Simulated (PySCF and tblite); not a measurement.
The numbers below are computed, except where a source is named.
3 regioisomers of C6H12O:

```tsv
isomer	SMILES
A	[CH3:1][C@@H:2]1[CH2:3][CH2:4][CH2:5][CH2:6][O:7]1
B	[CH3:1][CH:2]1[CH2:3][CH2:4][O:5][CH2:6][CH2:7]1
C	[CH3:1][C@@H:2]1[CH2:3][CH2:4][CH2:5][O:6][CH2:7]1
```

Protocol: conformer search, at most 5 conformers an isomer, GFN2-xTB geometries, energies PBE0/def2-SVP (IEF-PCM, tetrahydrofuran) (D3(BJ) added where defined), GIAO shieldings B97-2/pcSseg-1 (IEF-PCM, tetrahydrofuran), weights at 298.15 K with GFN2-xTB thermal terms. Programs: PySCF with density fitting and tblite.

**Question.** What shifts does each isomer give (ppm; of two unlike H on one atom, a is the less shielded)?

**Answer.** 
A: ¹H (against TMS): 4.16 (H6a, 1H), 3.65 (H6b, 1H), 3.43 (H2, 1H), 1.86 (H4a, 1H), 1.51 (H5a, 1H), 1.50 (H4b, 1H), 1.48 (H3a, 1H), 1.38 (H5b, 1H), 1.18 (H1, 3H), 1.17 (H3b, 1H). ¹³C (against TMS): 77.6 (C2), 72.1 (C6), 37.5 (C3), 30.7 (C5), 28.5 (C4), 25.0 (C1).

B: ¹H (against TMS): 4.13 (H4a/H6a, 2H), 3.57 (H4b/H6b, 2H), 1.41 (H2, 1H), 1.41 (H3a/H7a, 2H), 1.14 (H3b/H7b, 2H), 1.00 (H1, 3H). ¹³C (against TMS): 71.8 (C4/C6), 38.6 (C3/C7), 34.6 (C2), 25.0 (C1).

C: ¹H (against TMS): 4.01 (H5a, 1H), 3.98 (H7a, 1H), 3.53 (H5b, 1H), 3.19 (H7b, 1H), 1.80 (H3a, 1H), 1.57 (H4a, 1H), 1.51 (H4b, 1H), 1.47 (H2, 1H), 1.10 (H3b, 1H), 0.86 (H1, 3H). ¹³C (against TMS): 77.9 (C7), 71.8 (C5), 35.7 (C3), 35.7 (C2), 30.5 (C4), 19.8 (C1).

Shifts are unscaled: against experiment ¹³C can be off by 15 ppm or more and ¹H by 0.8 ppm.

Time and hardware: the run behind this (19 atoms in its input) needed 4.7 min on one thread of Arm Neoverse V1, with a peak memory of 1 GiB. The host was shared with other jobs.
